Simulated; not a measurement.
Results of a calculation; reference values are marked as such.
Valence configurations of Fm II (all share [Rn]). Level of theory: Dirac Kohn-Sham, PBE, spin-unpolarised, spherical densities, point nucleus; open shells fill j = l - 1/2 first (a radial shooting solver on a logarithmic mesh with Libxc functionals). Energies are relative to 5f12 7s1; eigenvalues in eV.

valence           E (eV)  e(5f5/2)  e(5f7/2)  e(6d3/2)  e(7p1/2)  e(7s1/2)
5f12 7s1           0.000   -12.622   -10.668         -         -    -9.580
5f11 6d1 7s1       5.489   -16.954   -14.898    -7.936         -   -10.391
5f11 6d2           8.061   -15.638   -13.586    -7.131         -         -
5f12 7p1           3.611   -13.817   -11.859         -    -6.645         -
5f11 6d1 7p1       9.395   -18.079   -16.021    -8.779    -7.103         -
5f12 7s0.5 7p0.5   1.794   -13.225   -11.269         -    -6.332    -9.944
5f11.5 7s1.5       1.050   -15.466   -13.458         -         -   -10.319
5f13               0.733    -7.625    -5.777         -         -         -
5f12.5 7s0.5      -0.070    -9.983    -8.083         -         -    -8.856
5f10 6d2 7p1      18.153   -22.442   -20.283    -9.982    -7.457         -

NIST lists [Rn] 5f12 7s1 as the ground configuration; this level of theory puts 5f12.5 7s0.5 lower, by 0.070 eV. The energies are those of spherical spin-averaged densities, not of single terms.

Timing: 10 timed runs behind this took 0.16 to 0.2 s of wall time each (median 0.18 s), on one thread (processor not recorded).
